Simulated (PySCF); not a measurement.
Identify the compound

The spectra below were simulated for a compound C$_{5}$H$_{7}$F$_{2}$NOSi.

1H NMR (500 MHz, computed): δ 5.93 (m, 1H), 4.71 (m, 1H), 4.59 (m, 1H), 4.23 (m, 1H), 4.07 (m, 1H), 1.60 (m, 1H), 1.15 (m, 1H).

13C{1H} NMR (computed): δ 110.2 (C), 108.4 (CH), 81.3 (CH), 61.9 (CH2), 20.7 (CH2).

[PySCF 2.14: NMR shieldings at KT2/pcSseg-1/GIAO; geometry from PBE0-D3(BJ)/def2-SVP; non-relativistic Hamiltonian; a single conformation; no solvent model]

References, each an isolated molecule treated in the same way: 1H (σref 31.18), 13C (σref 183.22) against TMS.

Problem. Propose a structure and justify it.

Solution. 
- Rings plus π bonds: 3 (1 ring in the answer).
- 5 carbon signals for 5 carbons: no two carbons are equivalent.
- Carbon types of the structure: 1 × C, 2 × CH, 2 × CH2, leaving 1 H on heteroatoms.
- δC 110.2: nitrile carbon; C≡N carbons fall here, among the sp2 signals but without a proton.
- δC 108.4: sp3 CH bonded to F and O; 2 electronegative neighbours deshield it.
- δC 81.3: sp3 CH bonded to F and Si; pulled downfield by the heteroatom.
- δC 61.9: sp3 CH2 bonded to O; pulled downfield by the heteroatom.
- δH 5.93: hydrogen on an sp3 CH bonded to F and O; its carbon carries F and O, hence the downfield position.
- δH 4.71: hydrogen on an sp3 CH bonded to F and Si; its carbon carries F, an electronegative neighbour.
- δH 4.23, 4.07: hydrogen on an sp3 CH2 bonded to O; its carbon carries O, which withdraws density.

Structure: `InChI=1S/C5H7F2NOSi/c6-4-2-10(3-8)5(7)1-9-4/h4-5,10H,1-2H2/t4-,5-,10-/m0/s1`.

The data come from this structure; uniqueness wasn't tested.

Splittings by 19F in the carbon and heteronuclear signals aren't shown, as no couplings were computed. Shifts are as computed. Against solution values, carbons near 30 ppm lie about +2 ppm off and those near 130 ppm about -5 ppm. Of 1211 compounds with measured shifts, 218 miss one by over three times the rms of a fit or turn the order of signals round; such compounds aren't used in these exercises. No couplings were computed; multiplicities are counted from neighbouring protons, with m where these are inequivalent, close in shift, in a saturated or five-membered ring or joined by F or P, and br s for small geminal =CH2 splittings.

The KT2/pcSseg-1 NMR shielding run behind this (17 atoms in its input) took 36 s of wall time on one thread of Intel Xeon 6975P-C, with a peak memory of 0.79 GiB. The host was shared, so the time is rough.
